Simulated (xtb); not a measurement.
xtb input (GFN2-xTB):

```bash
xtb mol.xyz --gfn 2 --ohess tight --chrg -1 --uhf 0
```
mol.xyz:
```
17

C      2.51947984     0.29474523     0.67777871
C      1.28078191     0.66204749    -0.05915536
C      0.32343831    -0.51095414    -0.28450073
C     -0.88868872    -0.13062164    -1.07489460
C     -2.11416791    -0.09340180    -0.56233218
C     -2.67527462    -0.38836102     0.75466945
H      3.18032002     1.12402068     0.82221154
H      2.29631705    -0.13747609     1.71217022
H      3.09857365    -0.51706390     0.11222389
H      0.69584244     1.42363753     0.55338072
H      1.53931979     1.11996397    -1.00533503
H      0.10760246    -1.04245056     0.63645270
H      0.84142336    -1.30110478    -0.84390250
H     -0.71916529     0.08520021    -2.09068010
H     -2.92041844     0.23165256    -1.29564505
H     -3.22841559     0.48731166     1.15227306
H     -3.32148790    -1.21545591     0.76838562
```

Output:

```
           -------------------------------------------------
          |                Calculation Setup                |
           -------------------------------------------------

           -------------------------------------------------
          |                 G F N 2 - x T B                 |
           -------------------------------------------------

        Reference                      10.1021/acs.jctc.8b01176
      * Hamiltonian:
        H0-scaling (s, p, d)           1.850000    2.230000    2.230000
        zeta-weighting                 0.500000
      * Dispersion:
        s8                             2.700000
        a1                             0.520000
        a2                             5.000000
        s9                             5.000000
      * Repulsion:
        kExp                           1.500000    1.000000
        rExp                           1.000000
      * Coulomb:
        alpha                          2.000000
        third order                    shell-resolved
        anisotropic                    true
        a3                             3.000000
        a5                             4.000000
        cn-shift                       1.200000
        cn-exp                         4.000000
        max-rad                        5.000000

          ...................................................
          :                      SETUP                      :
          :.................................................:
          :  # basis functions                  35          :
          :  # atomic orbitals                  35          :
          :  # shells                           23          :
          :  # electrons                        36          :
          :  max. iterations                   250          :
          :  Hamiltonian                  GFN2-xTB          :
          :  restarted?                      false          :
          :  GBSA solvation                  false          :
          :  PC potential                    false          :
          :  electronic temp.          300.0000000     K    :
          :  accuracy                    1.0000000          :
          :  -> integral cutoff          0.2500000E+02      :
          :  -> integral neglect         0.1000000E-07      :
          :  -> SCF convergence          0.1000000E-05 Eh   :
          :  -> wf. convergence          0.1000000E-03 e    :
          :  Broyden damping             0.4000000          :
          :  net charge                         -1          :
          :  unpaired electrons                  0          :
          ...................................................

 iter      E             dE          RMSdq      gap      omega  full diag
   1    -18.6382239 -0.186382E+02  0.391E+00    3.83       0.0  T
   2    -18.7742337 -0.136010E+00  0.228E+00    0.94       1.0  T
   3    -18.7765803 -0.234665E-02  0.129E+00    1.03       1.0  T
   4    -18.7724996  0.408075E-02  0.888E-01    0.83       1.0  T
   5    -18.7796052 -0.710557E-02  0.106E-01    0.92       1.0  T
   6    -18.7796078 -0.264351E-05  0.507E-02    0.89       1.0  T
[...]
           -------------------------------------------------
Molecule has no symmetry elements
It seems to be the C1 point group
          |               Frequency Printout                |
           -------------------------------------------------
 projected vibrational frequencies (cm⁻¹)
eigval :       -0.00    -0.00    -0.00    -0.00     0.00     0.00
eigval :       55.01    86.51   164.28   217.81   266.92   300.76
eigval :      358.23   427.46   474.89   565.15   613.67   770.34
eigval :      873.70   888.17   953.09   973.36  1021.42  1051.22
eigval :     1084.39  1100.97  1199.72  1239.49  1277.93  1293.33
eigval :     1320.71  1332.95  1392.58  1397.87  1484.15  1495.26
eigval :     1501.64  1514.88  1518.31  1669.28  2811.71  2855.39
eigval :     2905.39  2922.11  2934.89  2956.32  2973.86  2982.40
eigval :     2992.95  3008.65  3016.11
 reduced masses (amu)
   1: 10.31   2:  9.12   3:  9.94   4: 10.16   5: 10.40   6:  9.17   7:  8.72   8:  6.53
   9:  7.16  10:  2.64  11:  7.39  12:  8.48  13:  4.44  14:  9.74  15:  2.10  16:  6.99
  17:  4.41  18:  2.27  19:  4.61  20:  6.11  21:  2.34  22:  6.95  23:  5.76  24:  8.99
  25:  7.01  26:  5.37  27:  6.09  28:  4.08  29:  3.20  30:  2.76  31:  3.01  32:  3.52
  33:  4.48  34:  3.25  35:  4.00  36:  2.61  37:  2.03  38:  1.57  39:  1.63  40: 11.09
  41:  1.73  42:  1.72  43:  1.65  44:  1.79  45:  1.81  46:  1.81  47:  1.90  48:  1.62
  49:  1.80  50:  1.54  51:  1.66
 IR intensities (km·mol⁻¹)
   1: 14.64   2:  2.53   3:  6.60   4:  9.79   5:  9.15   6:  2.74   7:  3.09   8:  0.16
   9:  7.04  10:  0.60  11:  2.29  12: 19.21  13: 20.76  14: 15.52  15: 36.70  16:  1.64
  17:  7.23  18:  9.12  19:  6.53  20: 20.86  21:  0.93  22:  3.54  23:  7.59  24:  2.27
  25:  1.52  26:  1.41  27:  8.47  28:  0.92  29: 10.24  30: 22.75  31: 28.56  32: 13.32
  33: 21.12  34:  5.86  35: 27.47  36: 24.16  37:  3.17  38:  0.09  39:  0.27  40:437.45
  41:200.76  42:193.62  43: 47.02  44:241.39  45:224.96  46:142.01  47:339.79  48: 23.70
  49:126.45  50: 44.80  51:173.41
 Raman intensities (Ä⁴*amu⁻¹)
   1:  0.00   2:  0.00   3:  0.00   4:  0.00   5:  0.00   6:  0.00   7:  0.00   8:  0.00
   9:  0.00  10:  0.00  11:  0.00  12:  0.00  13:  0.00  14:  0.00  15:  0.00  16:  0.00
  17:  0.00  18:  0.00  19:  0.00  20:  0.00  21:  0.00  22:  0.00  23:  0.00  24:  0.00
  25:  0.00  26:  0.00  27:  0.00  28:  0.00  29:  0.00  30:  0.00  31:  0.00  32:  0.00
  33:  0.00  34:  0.00  35:  0.00  36:  0.00  37:  0.00  38:  0.00  39:  0.00  40:  0.00
  41:  0.00  42:  0.00  43:  0.00  44:  0.00  45:  0.00  46:  0.00  47:  0.00  48:  0.00
  49:  0.00  50:  0.00  51:  0.00
 output can be read by thermo (or use thermo option).
 writing <g98.out> molden fake output.
 recommended (thermochemical) frequency scaling factor: 1.0
           -------------------------------------------------
          |             Thermodynamic Functions             |
           -------------------------------------------------

c1  symmetry found (for desy threshold:  0.10E+00) used in thermo

          ...................................................
          :                      SETUP                      :
          :.................................................:
          :  # frequencies                          45      :
          :  # imaginary freq.                       0      :
          :  linear?                             false      :
          :  only rotor calc.                    false      :
          :  symmetry                               c1      :
          :  rotational number                       1      :
          :  scaling factor                  1.0000000      :
          :  rotor cutoff                   50.0000000 cm⁻¹ :
          :  imag. cutoff                  -20.0000000 cm⁻¹ :
          :.................................................:

    mode    ω/cm⁻¹     T·S(HO)/kcal·mol⁻¹    T·S(FR)/kcal·mol⁻¹   T·S(vib)
   ------------------------------------------------------------------------
       1     55.01    -1.38006 ( 59.43%)    -1.02788 ( 40.57%)    -1.23718
       2     86.51    -1.11435 ( 89.96%)    -0.89390 ( 10.04%)    -1.09221
       3    164.28    -0.74534 ( 99.15%)    -0.70401 (  0.85%)    -0.74498
Note: The following floating-point exceptions are signalling: IEEE_UNDERFLOW_FLAG IEEE_DENORMAL
normal termination of xtb
       4    217.81    -0.58951 ( 99.72%)    -0.62050 (  0.28%)    -0.58960
       5    266.92    -0.48183 ( 99.88%)    -0.56028 (  0.12%)    -0.48193
   ------------------------------------------------------------------------

   temp. (K)  partition function   enthalpy   heat capacity  entropy
                                   cal/mol     cal/K/mol   cal/K/mol   J/K/mol
 298.15  VIB   125.                 3358.850     22.360     20.306
         ROT  0.194E+06              888.752      2.981     27.176
         INT  0.242E+08             4247.602     25.341     47.482
         TR   0.734E+27             1481.254      4.968     39.150
         TOT                        5728.8559    30.3092    86.6324   362.4698

       T/K    H(0)-H(T)+PV         H(T)/Eh          T*S/Eh         G(T)/Eh
   ------------------------------------------------------------------------
    298.15    0.912951E-02    0.155491E+00    0.411618E-01    0.114329E+00
   ------------------------------------------------------------------------

         :::::::::::::::::::::::::::::::::::::::::::::::::::::
         ::                  THERMODYNAMIC                  ::
         :::::::::::::::::::::::::::::::::::::::::::::::::::::
         :: total free energy         -18.437103322080 Eh   ::
         ::.................................................::
         :: total energy              -18.551432420246 Eh   ::
         :: zero point energy           0.146361417274 Eh   ::
         :: G(RRHO) w/o ZPVE           -0.032032319108 Eh   ::
         :: G(RRHO) contrib.            0.114329098166 Eh   ::
         :::::::::::::::::::::::::::::::::::::::::::::::::::::

optimized geometry written to: xtbopt.xyz

           -------------------------------------------------
          | TOTAL ENERGY              -18.551432420246 Eh   |
          | TOTAL ENTHALPY            -18.395941490048 Eh   |
          | TOTAL FREE ENERGY         -18.437103322080 Eh   |
          | GRADIENT NORM               0.000172742516 Eh/α |
          | HOMO-LUMO GAP               3.859110625670 eV   |
           -------------------------------------------------

------------------------------------------------------------------------
------------------------------------------------------------------------
 total:
 SCF:
 ANC optimizer:
 analytical hessian:
```

It need not be the lowest isomer of its formula. Whether it binds its extra electron was not tested at this geometry.
